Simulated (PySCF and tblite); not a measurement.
The numbers below are computed, except where a source is named.
System: C₆H₁₃N, numbered as in [CH3:1][N:2]1[CH2:3][CH2:4][CH2:5][CH2:6][CH2:7]1.

Motion: pyramidal inversion at N2. GFN2-xTB gives an electronic barrier of 6.6 kcal/mol and a reaction energy of 0.6 kcal/mol.

Question: What does B3LYP/pcSseg-1 + D3(BJ) give on GFN2-xTB geometries?

Answer: A barrier of 7.7 kcal/mol, 1.1 above the tight-binding barrier (from unrounded values), a reaction energy of 3.0 kcal/mol and, with GFN2-xTB thermal terms, ΔG‡(298 K) = 6.8 kcal/mol and k = 1.4×10⁸ s⁻¹ (2 equivalent paths).

Programs: tblite and PySCF.

Timing: the run behind this (20 atoms in its input) took 43 s (wall time) on one thread of AMD EPYC 9R45, with a peak memory of 0.86 GiB. The host was shared with other jobs, which can slow a run.
